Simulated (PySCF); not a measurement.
Spinor energies of Fm⁷²⁺ (fermium, charge +72)

Start: [Ar] 3d10. Calculated with PySCF 2.14 in an even-tempered Gaussian basis (17 s from 9.4 bohr⁻², ratio 2.6; 15 p from 12 bohr⁻², ratio 2.6; 10 d from 12 bohr⁻², ratio 2.6; 5 f from 13 bohr⁻², ratio 2.8): generalised Hartree-Fock with the X2C-1e Hamiltonian and a Gaussian nucleus; spin-orbit coupling (SO) screened by Boettger's factors.

```
spinor shell  electrons  ε, screened SO (eV)  weight of nominal j (screened SO)  rms radius, screened SO (bohr)
       1s1/2          2            -147851.1                              1.000                          0.0133
       2s1/2          2             -32702.3                              1.000                          0.0541
       2p1/2          2             -31799.9                              1.000                          0.0449
       2p3/2          4             -25926.6                              1.000                          0.0555
       3s1/2          2             -11930.4                              1.000                           0.136
       3p1/2          2             -11533.7                              1.000                           0.129
       3p3/2          4             -10069.1                              1.000                           0.147
       3d3/2          4              -9492.1                              1.000                           0.127
       3d5/2          6              -9205.6                              1.000                           0.131
```

```
   quantity   screened SO
E (hartree)  -29827.88388
        M_J             0
       ⟨J²⟩         0.000
       ⟨L²⟩         0.255
       ⟨S²⟩         0.255
```

Breit and QED terms are absent; they matter most for the inner s and p1/2 levels.

Densities and radii are taken from the X2C orbitals without a picture-change correction, which distorts them close to the nucleus.

Timing: the PySCF run behind this needed 14 s on one thread of Arm Neoverse V2. The host was shared, so the time is rough. Work shared with other runs, such as the integrals, isn't counted.
